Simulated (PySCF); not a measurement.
N-methyl-N-silylethenamine (C₃H₉NSi), SMILES C=CN(C)[SiH3]. Heavy atoms are numbered as in [CH2:1]=[CH:2][N:3]([CH3:4])[SiH3:5]. Hydrogens are named by the atom that carries them.

The structure is a stationary point at PBE0-D3(BJ)/def2-SVP. One conformer was computed; it need not be the lowest.

Level of theory: PySCF with PBE/def2-TZVP.

Atomic charges (e), one atom of each kind:

```
atom        Löwdin  meta-Löwdin    IAO
----------  ------  -----------  -----
C1 (CH2)     -0.28        -0.37  -0.43
C2 (CH)      -0.28        -0.03  -0.05
N3            0.04        -0.33  -0.41
C4 (CH3)     -0.33        -0.25  -0.32
Si5 (SiH3)    0.20         0.54   0.68
H on C1       0.12         0.12   0.14
H on C2       0.14         0.11   0.14
H on C4       0.12         0.12   0.15
H on Si5     -0.03        -0.09  -0.11
```

Computed Mayer and Wiberg (Löwdin basis) orders of the bonds:
| bond | Mayer | Wiberg |
|---|---|---|
| C1–C2 | 1.83 | 2.11 |
| C2–N3 | 1.14 | 1.45 |
| N3–C4 | 0.96 | 1.31 |
| N3–Si5 | 1.12 | 1.23 |
